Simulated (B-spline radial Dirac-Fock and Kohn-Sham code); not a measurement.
## Widths and yields of inner-shell holes in Md

System: the Md atom, [Rn] 5f13 6d2 (not the ground configuration).

Calculated with a radial finite-basis atomic code, using one-electron (LDA, Dirac) transition rates at Dirac-Fock energies.

Partial widths are in eV. Coster-Kronig decay leaves a hole in the same principal shell; its rates are the weakest part of the model, often 1.5 to 2.5 times too large and more for N holes. Holes without an open Auger channel, or with an unreliable SCF state, are not listed.

```
 hole  radiative  Auger  Coster-Kronig  total  fluorescence yield  lifetime (fs)
   1s        132   2.47              0    134               0.982        0.00491
   2s       4.00   2.38           11.3   17.7               0.226         0.0373
2p1/2       6.75   3.16           2.64   12.6               0.538         0.0524
2p3/2       5.53   5.10              0   10.6               0.520         0.0619
   3s      0.209   1.88           19.5   21.6             0.00967         0.0305
3p1/2      0.217   1.97           14.7   16.9              0.0129         0.0390
3p3/2      0.245   2.99           9.18   12.4              0.0198         0.0530
3d3/2      0.342   4.16          0.492   4.99              0.0686          0.132
3d5/2      0.312   4.49              0   4.81              0.0648          0.137
   4s     0.0147  0.626           15.4   16.1            0.000914         0.0410
4p1/2     0.0174  0.671           12.1   12.8             0.00136         0.0516
4p3/2     0.0115  0.778           9.16   9.95                   ?              ?
4d3/2    0.00823  0.933           5.39   6.33             0.00130          0.104
4d5/2    0.00638   1.07           5.88   6.95            0.000918         0.0946
```

Task: What are the fluorescence yield and the lifetime of the 4p3/2 hole?

Result: The yield is the radiative width over the total, 0.00116, and the lifetime is ħ/Γ = 0.0661 fs.
